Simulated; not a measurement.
`C=C[SiH2][O]` radical from Hartree–Fock to CCSD(T)

```tsv
atom	x (Å)	y (Å)	z (Å)
C1	-0.408	-0.343	-1.460
C2	-0.705	-0.204	-0.170
Si3	0.588	0.306	1.051
O4	0.189	1.644	1.943
H5	-1.144	-0.652	-2.197
H6	0.593	-0.152	-1.837
H7	-1.723	-0.397	0.162
H8	0.733	-0.662	2.184
H9	1.878	0.460	0.324
```

The species carries charge 0 and has multiplicity 2. Geometry: relaxed with PBE0-D4/def2-TZVP. It is one conformer, not always the lowest. Frozen core, unrestricted reference, the Gaussian-basis code of the program. CBS rows extrapolate triple and quadruple zeta; past MP2 they add the triple-zeta difference.

| basis | HF (Eh) | MP2 corr. | CCSD corr. | (T) | CCSD(T) total |
| --- | --- | --- | --- | --- | --- |
| def2-SVP | -442.19323 | -0.49818 | -0.55174 | -0.01631 | -442.76128 |
| def2-TZVPP | -442.48676 | -0.62720 | -0.67535 | -0.02665 | -443.18876 |
| def2-QZVPP | -442.50304 | -0.67447 | – | – | – |
| CBS(def2) | -442.50529 | -0.70948 | -0.75762 | as TZ | -443.28956 |

Wall-clock times of runs on this molecule (9 atoms): PBE0-D4/def2-SVP single point, 2.8 s; CCSD(T)/def2-TZVPP single point, 3.3 min. They ran on 4 threads of Arm Neoverse V1. The hosts were shared with other jobs. The program was a development build.
